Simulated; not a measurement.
Values are calculated unless marked as measured or tabulated.
Q: Db III, configuration [Rn] 5f14 6d2 7s1 (the NIST ground configuration). Code: a radial shooting solver on a logarithmic mesh with Libxc functionals. Model: scalar-relativistic Kohn-Sham, TASK exchange with Perdew-Wang LDA correlation, spin-polarised, spherical densities, finite nucleus; open shells are filled with parallel spins first (spin-orbit coupling, left out, can overturn this in heavy ions); meta-GGA in the generalised Kohn-Sham scheme; Fermi nuclear charge, rms radius 5.96 fm (estimated from 0.836 A^(1/3) + 0.57 fm). Some entries of the table are withheld. Estimate them.

orbital  occ.  eigenvalue (eV)  r(max) (bohr)  <r> (bohr)
1s up       1        -161838.3       0.006213     0.01105
1s down     1        -161838.3       0.006213     0.01105
2s up       1        -32006.30        0.03880     0.04636
2s down     1        -32006.22        0.03880     0.04636
2p up       3        -25089.44        0.03476     0.04522
2p down     3        -25089.37        0.03476     0.04522
3s up       1        -8446.418         0.1112      0.1203
3s down     1        -8446.405         0.1112      0.1203
3p up       3        -6577.200         0.1176      0.1279
3p down     3        -6577.189         0.1176      0.1279
3d up       5        -5277.324        0.09691      0.1174
3d down     5        -5277.287        0.09691      0.1174
4s up       1        -2339.231         0.2464      0.2574
4s down     1        -2339.183         0.2464      0.2574
4p up       3        -1730.479         0.2704      0.2836
4p down     3        -1730.430         0.2704      0.2836
4d up       5        -1233.204         0.2728      0.2928
4d down     5        -1233.144         0.2728      0.2928
4f up       7        -746.2999         0.2317      0.2807
4f down     7        -746.2480         0.2317      0.2807
5s up       1        -577.8510         0.4971      0.5169
5s down     1        -577.7500         0.4971      0.5169
5p up       3        -379.1603         0.5613      0.5911
5p down     3        -379.0860         0.5614      0.5911
5d up       5        -203.3959         0.6217      0.6765
5d down     5        -203.3284         0.6217      0.6764
6s up       1        -105.6403          1.024       1.116
6s down     1        -105.2907          1.023       1.110
6p up       3              (1)          1.250       1.416
6p down     3              (2)          1.241       1.379
5f up       7         -41.8055         0.7211      0.8987
5f down     7         -41.4393         0.7204      0.8879
7s up       1              (3)          2.453       2.682
6d up       2         -19.5658          1.744         (4)

A: 
(1) 6p up eigenvalue (eV): -57.2089
(2) 6p down eigenvalue (eV): -55.7804
(3) 7s up eigenvalue (eV): -22.2762
(4) 6d up <r> (bohr): 2.126

Cost: the run behind this took 0.38 s of wall time on one thread (processor not recorded).
